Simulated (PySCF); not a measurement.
C3H5FO2, SMILES [C@H](C(=O)O)(F)C.

The structure is a stationary point at PBE0-D3(BJ)/def2-SVP. One conformer was computed; it need not be the lowest.

Method: TDA-LC-ωPBE/def2-SVPD (PySCF 2.14.0).

Vertical excitations. Isolated molecule, no solvent.

Q: List the lowest excited states. (Estimate from the structure and the level; the computed values follow.)

A: 
```json
[
 {"state": "S1", "energy (eV)": "5.95", "λ (nm)": "208", "f": "0.001", "main pairs": "HOMO→LUMO+1 40 %, HOMO→LUMO 40 %, HOMO→LUMO+2 10 %"},
 {"state": "S2", "energy (eV)": "8.26", "λ (nm)": "150", "f": "0.058", "main pairs": "HOMO→LUMO 37 %, HOMO→LUMO+1 33 %, HOMO−1→LUMO 8 %, HOMO−1→LUMO+1 8 %"},
 {"state": "S3", "energy (eV)": "8.97", "λ (nm)": "138", "f": "0.106", "main pairs": "HOMO−1→LUMO 48 %, HOMO−1→LUMO+1 12 %, HOMO→LUMO 8 %"},
 {"state": "S4", "energy (eV)": "9.13", "λ (nm)": "136", "f": "0.029", "main pairs": "HOMO−3→LUMO 25 %, HOMO−3→LUMO+1 17 %, HOMO−2→LUMO+1 13 %, HOMO−2→LUMO 10 %"},
 {"state": "S5", "energy (eV)": "9.16", "λ (nm)": "135", "f": "0.005", "main pairs": "HOMO−1→LUMO+1 49 %, HOMO−1→LUMO 17 %, HOMO−2→LUMO 13 %"},
 {"state": "S6", "energy (eV)": "9.46", "λ (nm)": "131", "f": "0.137", "main pairs": "HOMO−2→LUMO 38 %, HOMO−2→LUMO+1 18 %, HOMO−3→LUMO 13 %, HOMO−3→LUMO+1 10 %"},
 {"state": "S7", "energy (eV)": "9.61", "λ (nm)": "129", "f": "0.027", "main pairs": "HOMO→LUMO+3 39 %, HOMO→LUMO+2 21 %, HOMO→LUMO+1 7 %"},
 {"state": "S8", "energy (eV)": "9.95", "λ (nm)": "125", "f": "0.042", "main pairs": "HOMO→LUMO+4 33 %, HOMO→LUMO+3 17 %, HOMO→LUMO+2 15 %"},
 {"state": "S9", "energy (eV)": "10.02", "λ (nm)": "124", "f": "0.006", "main pairs": "HOMO→LUMO+4 29 %, HOMO→LUMO+2 21 %, HOMO→LUMO+3 19 %, HOMO→LUMO+5 6 %"},
 {"state": "S10", "energy (eV)": "10.24", "λ (nm)": "121", "f": "0.012", "main pairs": "HOMO−1→LUMO+3 19 %, HOMO−2→LUMO+1 16 %, HOMO−2→LUMO+3 16 %, HOMO−1→LUMO+2 9 %"},
 {"state": "T1", "energy (eV)": "5.39", "λ (nm)": "230", "f": "0", "main pairs": "HOMO→LUMO+1 40 %, HOMO→LUMO 39 %, HOMO→LUMO+2 10 %"},
 {"state": "T2", "energy (eV)": "6.21", "λ (nm)": "200", "f": "0", "main pairs": "HOMO−1→LUMO+1 34 %, HOMO−1→LUMO 32 %, HOMO−1→LUMO+2 9 %, HOMO−2→LUMO+1 5 %"},
 {"state": "T3", "energy (eV)": "8.08", "λ (nm)": "153", "f": "0", "main pairs": "HOMO→LUMO 45 %, HOMO→LUMO+1 40 %"},
 {"state": "T4", "energy (eV)": "8.41", "λ (nm)": "147", "f": "0", "main pairs": "HOMO−3→LUMO 24 %, HOMO−3→LUMO+1 18 %, HOMO−2→LUMO 13 %, HOMO−2→LUMO+1 10 %"}
]
```
Triplets are in the Tamm–Dancoff approximation.
